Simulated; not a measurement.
# Reading a saddle point

A first-order saddle point of C₂H₈MgO, singlet, PBE0-D4/def2-TZVP, with one imaginary mode of 889i cm⁻¹:

Mg1  (-0.238, -0.132, -0.336)
C2  (0.740, 0.899, 1.389)
C3  (-0.564, -2.063, -1.039)
H4  (0.057, 1.660, 0.225)
O5  (-0.574, 1.765, -0.718)
H6  (1.732, 0.437, 1.302)
H7  (0.924, 1.895, 1.809)
H8  (0.202, 0.358, 2.179)
H9  (-0.755, -2.082, -2.117)
H10  (-1.429, -2.530, -0.556)
H11  (0.293, -2.718, -0.852)
H12  (-0.388, 2.512, -1.287)
(Å)

Basis: def2-TZVPP and def2-QZVPP; cores frozen in the correlated methods. The outer core shell of Li, Na, Mg and K is correlated. The def2 sets are not built for correlating such inner shells, so the correlated values are less sure here. Extrapolation: Hartree–Fock as exp(−7.88 √X), correlation as X^−2.97.

Which contacts change along the imaginary mode, and what lies on either side? (A judgement: the text doesn't fix the answer.)

The calculation gives: The step is C₂H₆Mg ([CH3][Mg][CH3]) + H₂O → CH₄MgO ([CH3][Mg][OH]) + CH₄, with the molecules in contact on both sides. Shortening one way: Mg1–O5, C2–H4; lengthening the same way: Mg1–C2, H4–O5.
```csv
pair,one side (Å),saddle (Å),other side (Å)
Mg1–O5,2.12,1.96,1.80
C2–H4,3.37,1.55,1.10
Mg1–C2,2.11,2.23,2.82
H4–O5,0.96,1.14,2.41
```

Which side is lower, and how far does the saddle lie above each? (To be estimated.)

By the calculation: The side with Mg1–O5, C2–H4 short is lower by 91.9 kJ/mol; the saddle lies 128.4 kJ/mol above it and 36.5 kJ/mol above the other (CCSD(T) at an estimated basis limit (MP2 extrapolated from triple and quadruple zeta, plus CCSD(T) − MP2 in triple zeta); electronic energies).

No T1 diagnostic of these runs exceeds 0.011.

Labels in which every atom is bracketed show which atoms are joined, not bond orders.

For scale, one of the runs: CCSD(T)/def2-TZVPP, 237 basis functions, launched by `dft run in.yaml --threads 4 --pin off --events-out ev --progress --plain --max-ram 9574MiB`. The run took 74 s on 4 CPU threads of an Intel Xeon Platinum 8375C (shared host), with 4.9 GiB of host memory at its peak.
